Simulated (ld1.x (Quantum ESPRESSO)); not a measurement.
**Building the TM semilocal potential for tellurium (Te) (revPBE, scalar-relativistic).**

ld1.x (Quantum ESPRESSO) 7.5 was run on this input:

```
&input
   title='Te', zed=52., rel=1, dft='REVPBE', iswitch=3,
   config='[Kr] 4d10 5s2 5p4',
   nld=3, rlderiv=1.95, eminld=-5.0, emaxld=5.0, deld=0.02
 /
 &inputp
   pseudotype=1, tm=.true., lloc=2,
   nlcc=.true., rcore=0.50,
   file_pseudopw='Te.pp', file_wfcaegen='ae.wfc', file_wfcncgen='nc.wfc'
 /
3
5S  1  0   2.00   0.00  1.60  1.60  0.0
5P  2  1   4.00   0.00  1.80  1.80  0.0
4D  3  2  10.00   0.00  0.85  0.85  0.0
 &test
   configts(1)='4d10 5s2 5p4'
 /
```

Command:

```bash
ld1.x < Te.in > Te.out
```

The program printed (shortened: banner, matrices, multipoles, cross overlaps and the repeated all-electron block are left out):

```
Program LD1 v.7.5
     --------------------------- All-electron run ----------------------------

     Te
     scalar relativistic calculation

     atomic number is 52.00
     dft =REVPBE   lsd =0 sic =0 latt =0  beta=0.20 tr2=1.0E-14
     Exchange-correlation= REVPBE
                           (   1   4   4   4   0   0   0)
     mesh =1245 r(mesh) =  99.36066 a.u. xmin = -7.00 dx = 0.01250
     1 Ry =  13.60569312 eV, c = 137.03599908

     n l     nl                  e(Ry)          e(Ha)          e(eV)
     1 0     1S 1( 2.00)     -2324.7951     -1162.3975    -31630.4485
     2 0     2S 1( 2.00)      -356.5070      -178.2535     -4850.5253
     2 1     2P 1( 6.00)      -319.9981      -159.9991     -4353.7960
     3 0     3S 1( 2.00)       -70.9482       -35.4741      -965.2995
     3 1     3P 1( 6.00)       -59.0833       -29.5416      -803.8689
     4 0     4S 1( 2.00)       -12.0831        -6.0415      -164.3987
     4 1     4P 1( 6.00)        -8.4086        -4.2043      -114.4044
     3 2     3D 1(10.00)       -41.1589       -20.5794      -559.9953
     4 2     4D 1(10.00)        -3.0594        -1.5297       -41.6254
     5 0     5S 1( 2.00)        -1.1059        -0.5529       -15.0462
     5 1     5P 1( 4.00)        -0.4344        -0.2172        -5.9101

     final scf error:  1.7E-15 reached in  26 iterations

     Etot =  -13589.457053 Ry,   -6794.728527 Ha, -184893.982372 eV

     Ekin =   14238.738033 Ry,    7119.369016 Ha,  193727.900132 eV
     Encl =  -32873.114449 Ry,  -16436.557225 Ha, -447261.507191 eV
     Eh   =    5396.455378 Ry,    2698.227689 Ha,   73422.515821 eV
     Exc  =    -351.536014 Ry,    -175.768007 Ha,   -4782.891134 eV

     normalization and overlap integrals

     s(1S/1S) =  1.000000  <r> =   0.0278  <r2> =    0.0010  r(max) =   0.0178
     s(2S/2S) =  1.000000  <r> =   0.1198  <r2> =    0.0169  r(max) =   0.1014
     s(2P/2P) =  1.000000  <r> =   0.1048  <r2> =    0.0134  r(max) =   0.0810
     s(3S/3S) =  1.000000  <r> =   0.3221  <r2> =    0.1186  r(max) =   0.2934
     s(3P/3P) =  1.000000  <r> =   0.3202  <r2> =    0.1189  r(max) =   0.2861
     s(4S/4S) =  1.000000  <r> =   0.7647  <r2> =    0.6608  r(max) =   0.7038
     s(4P/4P) =  1.000000  <r> =   0.8211  <r2> =    0.7687  r(max) =   0.7399
     s(3D/3D) =  1.000000  <r> =   0.2968  <r2> =    0.1043  r(max) =   0.2372
     s(4D/4D) =  1.000000  <r> =   0.9715  <r2> =    1.1101  r(max) =   0.8076
     s(5S/5S) =  1.000000  <r> =   2.0879  <r2> =    4.9518  r(max) =   1.7972
     s(5P/5P) =  1.000000  <r> =   2.6709  <r2> =    8.2835  r(max) =   2.1679

     ------------------------ End of All-electron run ------------------------

     --------------------- Generating NC pseudopotential ---------------------

      Generating local pot.: lloc=2, matching radius rcloc =   0.8500

      Computing core charge for nlcc:

       r > 0.50 : true rho core
       r < 0.50 : rho core = a sin(br)/r    a=  59.06  b=   4.87

      Integrated core pseudo-charge :  14.73

      Wfc   5S  rcut= 1.606  Using Troullier-Martins method

      Wfc   5P  rcut= 1.820  Using Troullier-Martins method

     ------------------- End of pseudopotential generation -------------------

     Computing logarithmic derivative in   1.94941
     Computing logarithmic derivative in   1.94941
     Computing the partial wave expansion
     R is outside the sphere for l=    0 j= 0.00
     R is outside the sphere for l=    1 j= 0.00
       no projector for channel:   2

     ---------------------- Testing the pseudopotential ----------------------

     Te
     scalar relativistic calculation

     atomic number is 52.00   valence charge is 16.00
     dft =REVPBE   lsd =0 sic =0 latt =0  beta=0.20 tr2=1.0E-14
     mesh =1245 r(mesh) =  99.36066 xmin = -7.00 dx = 0.01250

     n l     nl             e AE (Ry)        e PS (Ry)    De AE-PS (Ry)
     3 2     4D   1(10.00)       -3.05941       -3.05933       -0.00008
     1 0     5S   1( 2.00)       -1.10587       -1.10588        0.00000
     2 1     5P   1( 4.00)       -0.43438       -0.43438       -0.00000

     eps = 2.8E-15  iter = 16

     Etot =  -13589.457053 Ry,   -6794.728527 Ha, -184893.982372 eV
     Etotps =  -230.862382 Ry,    -115.431191 Ha,   -3141.042722 eV

     Ekin =     132.301219 Ry,      66.150610 Ha,    1800.049789 eV
     Encl =    -458.412074 Ry,    -229.206037 Ha,   -6237.013998 eV
     Ehrt =     160.207591 Ry,      80.103796 Ha,    2179.735320 eV
     Ecxc =     -67.677717 Ry,     -33.838859 Ha,    -920.802249 eV
     (Ecc =     -39.681439 Ry,     -19.840720 Ha,    -539.893485 eV)
     Epseu=       2.718599 Ry,       1.359299 Ha,      36.988417 eV

     ---------------------- End of pseudopotential test ----------------------
```

Generation and configuration tests took about 1.1 s on one core of a shared server CPU.

Transferability test of the new file with ld1.x, input:

```
&input
   title='Te', zed=52., rel=1, dft='REVPBE', iswitch=2,
   config='[Kr] 4d10 5s2 5p4'
 /
 &test
   file_pseudo='Te.pp', nconf=8,
   configts(1)='4d10 5s2 5p4',
   configts(2)='4d10 5s2 5p3',
   configts(3)='4d10 5s2 5p2',
   configts(4)='4d10 5s2 5p1',
   configts(5)='4d10 5s1 5p4',
   configts(6)='4d10 5s0 5p6',
   configts(7)='4d10 5s2 5p0',
   configts(8)='4d9 5s2 5p4'
 /
```

```bash
ld1.x < Te.test.in > Te.test.out
```

Pseudopotential blocks of its output, shortened (energy terms left out):

```
     ---------------------- Testing the pseudopotential ----------------------

     n l     nl             e AE (Ry)        e PS (Ry)    De AE-PS (Ry)
     3 2     4D   1(10.00)       -3.05941       -3.05933       -0.00008
     1 0     5S   1( 2.00)       -1.10587       -1.10588        0.00000
     2 1     5P   1( 4.00)       -0.43438       -0.43438       -0.00000

     eps = 4.0E-15  iter = 20

     Etot =  -13589.457053 Ry,   -6794.728527 Ha, -184893.982372 eV
     Etotps =  -230.862382 Ry,    -115.431191 Ha,   -3141.042722 eV

     ---------------------- End of pseudopotential test ----------------------

          ---------------------- Testing the pseudopotential ----------------------

     n l     nl             e AE (Ry)        e PS (Ry)    De AE-PS (Ry)
     3 2     4D   1(10.00)       -3.72273       -3.71751       -0.00523  !
     1 0     5S   1( 2.00)       -1.71826       -1.71752       -0.00075
     2 1     5P   1( 3.00)       -1.00194       -1.00155       -0.00039

     eps = 7.5E-15  iter = 11

     Etot =  -13588.745366 Ry,   -6794.372683 Ha, -184884.299382 eV
     Etotps =  -230.150696 Ry,    -115.075348 Ha,   -3131.359747 eV
     dEtot_ae =       0.711687 Ry
     dEtot_ps =       0.711685 Ry,   Delta E=       0.000001 Ry

     ---------------------- End of pseudopotential test ----------------------

          ---------------------- Testing the pseudopotential ----------------------

     n l     nl             e AE (Ry)        e PS (Ry)    De AE-PS (Ry)
     3 2     4D   1(10.00)       -4.48054       -4.46765       -0.01289  !
     1 0     5S   1( 2.00)       -2.39866       -2.39698       -0.00168
     2 1     5P   1( 2.00)       -1.63408       -1.63327       -0.00082

     eps = 3.7E-15  iter = 14

     Etot =  -13587.432301 Ry,   -6793.716151 Ha, -184866.434223 eV
     Etotps =  -228.837897 Ry,    -114.418948 Ha,   -3113.498196 eV
     dEtot_ae =       2.024752 Ry
     dEtot_ps =       2.024485 Ry,   Delta E=       0.000266 Ry

     ---------------------- End of pseudopotential test ----------------------

          ---------------------- Testing the pseudopotential ----------------------

     n l     nl             e AE (Ry)        e PS (Ry)    De AE-PS (Ry)
     3 2     4D   1(10.00)       -5.31465       -5.29254       -0.02211  !
     1 0     5S   1( 2.00)       -3.12958       -3.12737       -0.00221
     2 1     5P   1( 1.00)       -2.31486       -2.31420       -0.00065

     eps = 2.9E-15  iter =  9

     Etot =  -13585.461905 Ry,   -6792.730953 Ha, -184839.625615 eV
     Etotps =  -226.867811 Ry,    -113.433905 Ha,   -3086.693815 eV
     dEtot_ae =       3.995148 Ry
     dEtot_ps =       3.994571 Ry,   Delta E=       0.000577 Ry

     ---------------------- End of pseudopotential test ----------------------

          ---------------------- Testing the pseudopotential ----------------------

     n l     nl             e AE (Ry)        e PS (Ry)    De AE-PS (Ry)
     3 2     4D   1(10.00)       -3.82328       -3.81862       -0.00467
     1 0     5S   1( 1.00)       -1.77536       -1.77431       -0.00105
     2 1     5P   1( 4.00)       -1.04760       -1.04677       -0.00083

     eps = 7.0E-15  iter = 18

     Etot =  -13588.023326 Ry,   -6794.011663 Ha, -184874.475517 eV
     Etotps =  -229.428890 Ry,    -114.714445 Ha,   -3121.539070 eV
     dEtot_ae =       1.433727 Ry
     dEtot_ps =       1.433492 Ry,   Delta E=       0.000235 Ry

     ---------------------- End of pseudopotential test ----------------------

          ---------------------- Testing the pseudopotential ----------------------

     n l     nl             e AE (Ry)        e PS (Ry)    De AE-PS (Ry)
     3 2     4D   1(10.00)       -3.25365       -3.25510        0.00145
     1 0     5S   1( 0.00)       -1.21213       -1.21182       -0.00031
     2 1     5P   1( 6.00)       -0.51360       -0.51297       -0.00063

     eps = 7.4E-15  iter = 23

     Etot =  -13588.086503 Ry,   -6794.043252 Ha, -184875.335092 eV
     Etotps =  -229.491405 Ry,    -114.745702 Ha,   -3122.389629 eV
     dEtot_ae =       1.370550 Ry
     dEtot_ps =       1.370977 Ry,   Delta E=      -0.000427 Ry

     ---------------------- End of pseudopotential test ----------------------

          ---------------------- Testing the pseudopotential ----------------------

     n l     nl             e AE (Ry)        e PS (Ry)    De AE-PS (Ry)
     3 2     4D   1(10.00)       -6.21379       -6.18255       -0.03123  !
     1 0     5S   1( 2.00)       -3.90029       -3.89915       -0.00114
     2 1     5P   1( 0.00)       -3.03509       -3.03647        0.00138

     eps = 7.1E-15  iter = 16

     Etot =  -13582.790770 Ry,   -6791.395385 Ha, -184803.282976 eV
     Etotps =  -224.195833 Ry,    -112.097917 Ha,   -3050.339704 eV
     dEtot_ae =       6.666283 Ry
     dEtot_ps =       6.666549 Ry,   Delta E=      -0.000266 Ry

     ---------------------- End of pseudopotential test ----------------------

          ---------------------- Testing the pseudopotential ----------------------

     n l     nl             e AE (Ry)        e PS (Ry)    De AE-PS (Ry)
     3 2     4D   1( 9.00)       -4.20426       -4.22986        0.02561  !
     1 0     5S   1( 2.00)       -1.88077       -1.87465       -0.00612  !
     2 1     5P   1( 4.00)       -1.11045       -1.10333       -0.00712  !

     eps = 6.3E-15  iter = 18

     Etot =  -13585.839159 Ry,   -6792.919579 Ha, -184844.758412 eV
     Etotps =  -227.229767 Ry,    -113.614883 Ha,   -3091.618477 eV
     dEtot_ae =       3.617894 Ry
     dEtot_ps =       3.632615 Ry,   Delta E=      -0.014721 Ry

     ---------------------- End of pseudopotential test ----------------------
```
